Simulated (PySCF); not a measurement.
Ti(F)3(OH) (F3HOTi), SMILES [OH][Ti]([F])([F])[F], multiplicity 1. Heavy atoms are numbered as in [Ti:1]([F:2])([F:3])([F:4])[OH:5]. Hydrogens are named by the atom that carries them.

Coordinates come from a PBE0-D3(BJ)/def2-SVP optimisation. A frequency run showed that this geometry is not a minimum. The multiplicity is an assumed one; other spin states were not compared. One conformer was computed; it need not be the lowest.

Calculation: PySCF with PBE/def2-TZVP.

ESP charges are fitted to the potential on shells at 1.4 to 2.0 van der Waals radii. Atomic charges (e), one atom of each kind:

| atom | ESP fit | IAO | meta-Löwdin | Löwdin |
|---|---|---|---|---|
| Ti1 | 1.30 | 1.50 | 1.47 | 0.38 |
| F2 | -0.34 | -0.41 | -0.40 | -0.13 |
| O5 (OH) | -0.79 | -0.66 | -0.64 | -0.18 |
| H on O5 | 0.50 | 0.39 | 0.37 | 0.18 |
